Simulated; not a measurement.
## Which is lower?

The two ends of one reaction step of CH7NO2Si, closed shell (PBE0-D4/def2-TZVP).

A:

```tsv
atom	x (Å)	y (Å)	z (Å)
H1	-0.3715	-1.0975	-2.0119
O2	-0.2952	-1.2304	-0.1577
C3	0.0291	-0.1313	0.2860
Si4	0.2554	0.0306	2.1855
N5	0.2276	0.9418	-0.4962
H6	0.1067	0.8419	-1.5027
O7	-0.2931	-0.5876	-2.8417
H8	1.3166	-0.9176	2.5969
H9	-1.0342	-0.3214	2.8242
H10	0.6436	1.4186	2.5617
H11	0.5054	1.8217	-0.1019
H12	-1.0904	-0.7689	-3.3423
```

B:

```
12
angstrom
H -0.3109 -1.1780 -1.2046
O -0.2428 -1.2284 -0.2143
C 0.0658 -0.0249 0.2575
Si 0.2414 0.0014 2.1527
N 0.2176 0.9718 -0.5250
H -0.0327 0.3416 -2.2628
O -0.2249 -0.4688 -2.7866
H 1.3259 -0.9221 2.5647
H -1.0392 -0.4119 2.7763
H 0.5761 1.3954 2.5407
H 0.4546 1.8184 -0.0213
H -1.0310 -0.2944 -3.2773
```

Program: an electronic-structure code. Basis: def2-TZVPP. Cores are frozen in the correlated methods. B3LYP uses VWN-RPA correlation.

Question: Which structure is lower at CCSD(T), and by how much? (An estimate is asked for; the value comes from the calculation.)

Answer: By the calculation: A, by 33.5 kJ/mol (electronic energy, against the other). By their contacts, A is a complex of CH₅NOSi ([NH2][C]([O])[SiH3]) + H₂O and B is a complex of CH₅NOSi ([NH][C]([OH])[SiH3]) + H₂O.

All methods give the same order:

```tsv
method	E(B) − E(A) (kJ/mol)
SPW92	31.5
PBE-D4	38.8
BLYP-D4	40.9
r2SCAN-D4	40.2
B97M-V	41.4
PBE0-D4	38.9
B3LYP-D4	40.9
r2SCAN0-D4	39.8
BHLYP-D4	41.7
CAM-B3LYP-D4	40.0
wB97X-V	39.9
wB97M-V	37.1
B2PLYP	40.1
PBE-QIDH	38.2
RPA on PBE	33.9
HF	47.4
MP2	35.5
CCSD	35.0
CCSD(T)	33.5
```

The T1 diagnostic stays at or below 0.015.

Labels in which every atom is bracketed show which atoms are joined, not bond orders.

For scale, one of the runs: CCSD(T)/def2-TZVPP, 264 basis functions, launched by `dft run in.yaml --threads 8 --pin off --events-out ev --progress --plain --max-ram 19148MiB`. Hardware: 8 CPU threads of an Intel Xeon 6975P-C, shared host. Wall time 23 s; peak host memory 7.3 GiB.
